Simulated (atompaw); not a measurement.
**californium: PAW (atompaw) pseudisation with PBEsol, scalar-relativistic reference atom.**

atompaw 4.2.0.5 input, output lines left out:

```
Cf 98
GGA-PBESOL scalarrelativistic loggrid 2001 logderivrange -7 5 301
7 7 6 5 0 0
7 0 0
7 1 0
6 2 0
5 3 10
0 0 0
c
c
c
c
c
v
v
c
c
c
c
v
v
c
c
c
v
c
v
3
2.85 2.60 1.95 1.55
n
n
y
-0.35
n
y
-0.9
n
custom rrkj gramschmidtortho besselshape
bessel
1.90
2.05
2.40
2.50
2.85
2.85
1.80
1.80
```

Poles of the logarithmic derivatives, all-electron (AE) and pseudo (PS). s: poles at -5.2, 1.5 (AE) and -5.2, 1.4 (PS) Ry. p: poles at -2.6, 3.5 (AE) and -2.6, 1.6 (PS) Ry. d: poles at 0.0 (AE) and 0.0, 4.8 (PS) Ry. f: poles at -1.3, 3.2 (AE) and -1.3, 3.3 (PS) Ry. Test radius 2.86 bohr.

- Cutoffs needed: 55 Ry and 90 Ry (the cutoffs (Ry, on a coarse ladder) from which the occupation-weighted sum of valence levels, in a spherical-Bessel basis at the reference potential, stays within 10 and 1 mRy of its value at 400 Ry)
- Ghost test: no extra level below or beside the all-electron valence levels (s, p, d, f tested) (spherical-Bessel basis up to 400 Ry, 20 bohr box)
- Lowest eigenvalue of the overlap operator: 0.09 (p channel)
- Overlap eigenvalues printed by atompaw (projector basis): 0.0854, 0.132, 0.242, 1.87, 2.57, 20.2, 45.9, 46
- Share of each valence orbital outside the PAW sphere: 6s 0 %, 7s 64 %, 6p 3 %, 7p 89 %, 6d 36 %, 5f 2 %

The atompaw run behind this took 16 s of wall time on one thread (processor not recorded).
